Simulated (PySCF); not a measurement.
CH3BO, triplet, at the geometry optimised at the base level (a higher spin typed on purpose: for a closed-shell molecule this is an excited state); PBE/6-31G*, frequencies run with PySCF.

Here is a job for PySCF.
```python
from pyscf import gto, scf, dft
from pyscf.hessian import thermo

mol = gto.M(
    atom='''
B    -1.17398910   -0.09491628   -0.49990890
H    -1.99456250   -0.18235385    0.41413393
H    -1.96207061    0.82037058   -1.01172567
H    -1.08987737   -0.55216842   -1.64021851
O     1.19310730    0.30162424    0.47111751
C     0.22859960   -0.33737681    0.16140245
''',
    basis='6-31g*',
    spin=2,
    verbose=3,
)

mf = dft.UKS(mol)
mf.xc = 'pbe'
mf.kernel()
hess = mf.Hessian().kernel()
freq = thermo.harmonic_analysis(mf.mol, hess, exclude_rot=False)
print('frequencies / cm-1', freq['freq_wavenumber'].round(1))
th = thermo.thermo(mf, freq['freq_au'], 298.15, 101325)
thermo.dump_thermo(mf.mol, th)
```

The log (banner, timings and long lists left out):

```
converged SCF energy = -139.645615900546  <S^2> = 2.0037193  2S+1 = 3.0024785
frequencies / cm-1 [  25.    34.8   41.3  207.3  265.9  392.9  580.4  751.2  919.2  927.6
  929.3 1654.  1887.7 2308.7 2429.4]
temperature 298.1500 [K]
pressure 101325.00 [Pa]
Rotational constants [GHz] 85.51082 8.70803 8.60525
Symmetry number 1
Zero-point energy (ZPE) 0.03042 [Eh]   79879.834 [J/mol]
                           tot       elec      trans        rot        vib
Entropy [J/mol/K]       349.219      9.134    155.314     89.723     95.047
Cv [J/mol/K]             84.661      0.000     12.472     12.472     59.717
Cp [J/mol/K]             92.975      0.000     20.786     12.472     59.717
Internal energy [J/mol]                      3718.434   3718.434  91312.380
Internal energy [Eh]   -139.60800  -139.64562
Enthalpy [J/mol]                             6197.391   3718.434  91312.380
Enthalpy [Eh]          -139.60706
Gibbs free energy [J/mol]                  -40109.618 -23032.471  62974.137
Gibbs free energy [Eh] -139.64672
```
